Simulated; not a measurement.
Ga4+, 27 electrons, occupied as [Ar] 3d9. All-electron calculation, scalar-relativistic Kohn-Sham, LDA (Slater exchange, Perdew-Wang correlation), spin-unpolarised, spherical densities, point nucleus. Program: a radial shooting solver on a logarithmic mesh with Libxc functionals.

Radial electron density D(r) = 4 pi r^2 rho(r):

| r (bohr) | D(r) (e/bohr) |
|---|---|
| 0.002309 | 1.370 |
| 0.002935 | 2.104 |
| 0.003701 | 3.153 |
| 0.004705 | 4.729 |
| 0.005934 | 6.886 |
| 0.007543 | 9.949 |
| 0.009513 | 13.84 |
| 0.01209 | 18.84 |
| 0.01525 | 24.39 |
| 0.01939 | 30.23 |
| 0.02465 | 35.12 |
| 0.03108 | 37.71 |
| 0.03951 | 37.33 |
| 0.04983 | 34.44 |
| 0.06335 | 31.17 |
| 0.07989 | 30.96 |
| 0.1016 | 35.44 |
| 0.1281 | 41.63 |
| 0.1628 | 43.58 |
| 0.2053 | 37.37 |
| 0.261 | 26.76 |
| 0.3292 | 21.16 |
| 0.4185 | 23.27 |
| 0.5278 | 26.30 |
| 0.6709 | 23.26 |
| 0.8461 | 15.34 |
| 1.076 | 7.396 |
| 1.356 | 2.776 |
| 1.724 | 0.7492 |
| 2.175 | 0.1484 |
| 2.765 | 0.01676 |

D(r) has 3 maxima, at r = 0.0339, 0.154, 0.541 bohr, and minima at 0.0720, 0.343 bohr, inside which lie 2.08, 10.95 electrons.

Timing: the run behind this took 0.11 s of wall time on one thread of Arm Neoverse N1. The host was shared with other jobs, which can slow a run.
